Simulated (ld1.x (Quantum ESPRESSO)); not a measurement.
## americium: what ld1.x (Quantum ESPRESSO) 7.5 does with a changed input

Command:

```bash
ld1.x < Am.in > Am.out
```

Input:

```
&input
   title='Am', zed=95., rel=1, dft='PBE', iswitch=3, latt=1,
   config='[Rn] 5f7 6d0 7s2 7p0',
   nld=4, rlderiv=4.55, eminld=-2.0, emaxld=5.0, deld=0.02
 /
 &inputp
   pseudotype=1, tm=.true., lloc=3,
   nlcc=.false.,
   file_pseudopw='Am.pp', file_wfcaegen='ae.wfc', file_wfcncgen='nc.wfc'
 /
4
7S  1  0   2.00   0.00  3.55  3.55  0.0
7P  2  1   0.00   0.00  4.20  4.20  0.0
6D  3  2   0.00   0.00  4.05  4.05  0.0
5F  4  3   7.00   0.00  1.75  1.75  0.0
 &test
   configts(1)='5f7 6d0 7s2 7p0'
 /
```

This is an input that runs to its end, with one change: Latter correction switched on.

**Question.** How does the run end?

**Answer.** The program runs through. The occupied levels of the test differ from the all-electron ones by at most 0.00000 Ry (unchanged input: 0.00000 Ry). All-electron levels move: 5f -0.248 Ry (was -0.186), 7s -0.357 Ry (was -0.285).

```
     eps = 9.7E-15  iter = 21

     Etot =  -60780.934881 Ry,  -30390.467440 Ha, -826966.747714 eV
     Etotps =   -40.876113 Ry,     -20.438057 Ha,    -556.147850 eV

     Ekin =      87.496592 Ry,      43.748296 Ha,    1190.451782 eV
     Encl =    -161.720759 Ry,     -80.860380 Ha,   -2200.323021 eV
     Ehrt =      40.738268 Ry,      20.369134 Ha,     554.272367 eV
     Ecxc =      -7.917826 Ry,      -3.958913 Ha,    -107.727513 eV
     Epseu=       0.527613 Ry,       0.263806 Ha,       7.178534 eV

     ---------------------- End of pseudopotential test ----------------------
```

Of two timed runs behind this, the shorter needed 0.81 s of wall time and the longer 4.2 s, on one thread (processor not recorded).
